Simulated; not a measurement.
Starting geometry of a relaxation: Si(OEt)4, ligands placed rigidly round Si4: seesaw.

```xyz
33

C      0.0843    -0.4845     4.1922
C      0.0467     0.0504     2.7687
O     -0.4692    -0.9442     1.9124
Si    -0.4692    -0.9442     0.2899
O     -0.4692    -0.9442    -1.3334
C     -1.5531    -1.2317    -2.1889
C     -1.1850    -0.8432    -3.6122
O      1.1531    -0.9442     0.2899
C      2.0145    -0.9272    -0.8263
C      3.4393    -0.6795    -0.3562
O     -1.2814     0.4624     0.2899
C     -0.8753     1.6790    -0.2973
C     -1.8097     2.7911     0.1523
H      0.4540     0.2830     4.8672
H      0.7339    -1.3536     4.2475
H     -0.9150    -0.7797     4.5003
H      1.0523     0.3337     2.4384
H     -0.5932     0.9366     2.7071
H     -1.7771    -2.3018    -2.1277
H     -2.4396    -0.6798    -1.8571
H     -0.9898     0.2245    -3.6707
H     -1.9979    -1.0946    -4.2882
H     -0.2879    -1.3746    -3.9188
H      1.6986    -0.1420    -1.5221
H      1.9407    -1.8894    -1.3439
H      4.1170    -0.6881    -1.2052
H      3.7364    -1.4529     0.3467
H      3.5059     0.2838     0.1430
H     -0.9002     1.5715    -1.3865
H      0.1558     1.9018    -0.0018
H     -1.7637     2.9044     1.2323
H     -1.5237     3.7281    -0.3165
H     -2.8322     2.5491    -0.1252
```
Charge 0, spin multiplicity 1.

**Question.** Describe the outcome of relaxing it with PBE0/def2-SVP, restricted.

**Answer.** After 43 energy evaluations the energy has fallen by 86.5 kcal/mol and the intended bonds are there, in a shape that is tetrahedral. The end point (C1): very flat minimum (lowest mode 16 cm⁻¹; its symmetry is not resolved).

Final distances Si4–O3 1.646 Å, Si4–O5 1.644 Å, Si4–O8 1.644 Å, Si4–O11 1.644 Å; angles at Si4 106, 107, 107, 107, 115, 115°.

Bonds are judged by distance (1.2 times the sum of covalent radii, 1.32 for bridging hydrogen, 1.5 where pieces are held stiffly; atoms across a flat four-ring of two O, N, S or halogen bridges, and doubly bridged s-block atoms, are not joined).
